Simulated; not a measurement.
System: C$_{2}$H$_{11}$Si$_{3}$ (charge 0, doublet). It need not be the lowest isomer of its formula. 
Structure (B3LYP-D3(BJ)/def2-TZVP minimum search):
SMILES: C[Si]([SiH3])([CH2])[SiH3]
```xyz
16

C      0.5683    -1.0277    -1.7899
Si     0.0019    -0.4458    -0.1435
C     -0.5844    -1.8836     0.9258
Si     1.7710     0.6967     0.9093
Si    -1.7323     1.1179    -0.4450
H      0.5562    -2.0719    -2.0833
H      0.9430    -0.3491    -2.5480
H      0.2226    -2.6020     1.0828
H     -0.9202    -1.5341     1.9034
H     -1.4168    -2.4049     0.4491
H      2.2708     1.7854     0.0329
H      2.8990    -0.2238     1.2030
H      1.3183     1.3004     2.1891
H     -2.1324     1.7154     0.8552
H     -1.2842     2.2128    -1.3413
H     -2.9279     0.4769    -1.0494
```
Charge 0, spin multiplicity 2.

Total electronic energies in hartree. Correlated levels leave the core frozen unless marked. UHF or UKS for open shells. No spin-orbit coupling. Non-relativistic. CBS marks a two-point X^-3 extrapolation of the correlation energy; Hartree-Fock from the larger set. [CCSD(T)-MP2]/basis is that difference in the basis named.

```
level                                                                 program  energy (Eh)
-------------------------------------------------------------  --------------  -----------
HF/cc-pVTZ                                                            unnamed   -948.97161
RI-HF/cc-pV(Q+d)Z                                                     unnamed   -948.99448
PBE/def2-TZVPD                                                        unnamed   -950.73182
B3LYP/def2-TZVPD                                                      unnamed   -951.38626
PBE0/def2-TZVP                                                        unnamed   -950.84108
PBE0/def2-TZVPD                                                       unnamed   -950.84193
PBE0/def2-QZVPP                                                       unnamed   -950.87766
HSE06-D3(BJ)/def2-TZVPD                                       unnamed + dftd3   -950.82834
HSE06/def2-TZVPD                                                      unnamed   -950.81606
CAM-B3LYP-D3(BJ)/def2-TZVPD                                   unnamed + dftd3   -951.28793
B2PLYP-D3(BJ)/def2-TZVPD                                      unnamed + dftd3            ?
MP2/6-31G                                                             unnamed   -949.02084
CCSD/cc-pV(T+d)Z                                                      unnamed   -949.77083
CCSD(T) with core electrons (1s frozen past Ne)/cc-pwCVTZ             unnamed   -950.68272
RI-MP2/CBS(cc-pV(T+d)Z,cc-pV(Q+d)Z)+[CCSD(T)-MP2]/cc-pV(T+d)Z         unnamed    -949.8984
```

Fill in the missing entries.


- B2PLYP-D3(BJ)/def2-TZVPD, energy (Eh): -950.86510
